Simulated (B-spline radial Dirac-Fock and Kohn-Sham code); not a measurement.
Po⁵⁵⁺: eigenvalues, ΔSCF and the reference

System: Po⁵⁵⁺, 1s2 2s2 2p6 3s2 3p6 3d10 4s1.

The density-functional columns are spherical, spin-unpolarised Dirac-Kohn-Sham results without Breit or QED terms: −ε is minus the orbital energy of the initial state and ΔSCF the difference of two total energies. The reference in the last column comes from Dirac-Fock energy differences between relaxed states, corrected for Breit and QED terms. All numbers are from a radial B-spline solver, in eV; a selection of levels is shown. The Kohn-Sham columns are given as differences from the reference. For the 1s level of heavy atoms much of the gap between ΔSCF and the reference is the Breit and QED part, -536.0 eV here; for other levels the error of the functional can be larger.

```
level  LDA −ε − DF  LDA ΔSCF − DF  Dirac-Fock
   1s       -178.2         +530.2     96351.9
   2s       -206.8          -42.3     20113.0
2p1/2       -146.6          +56.5     19433.9
2p3/2       -172.0           +0.5     16992.3
3p1/2        -95.5          -22.2      6859.4
3p3/2        -94.9          -27.7      6277.7
3d3/2        -71.6           +5.6      5817.3
3d5/2        -74.1           +1.0      5694.7
   4s        -21.3          +12.3      3523.9
```

For the outermost level NIST gives 3524.2 ± 2.5 eV (semi-empirical); the differences from it are LDA −ε -21.55, LDA ΔSCF +12.01, Dirac-Fock -0.28 eV.

Values without a named source are computed, but for edge energies of neutral atoms, which are taken from tables.
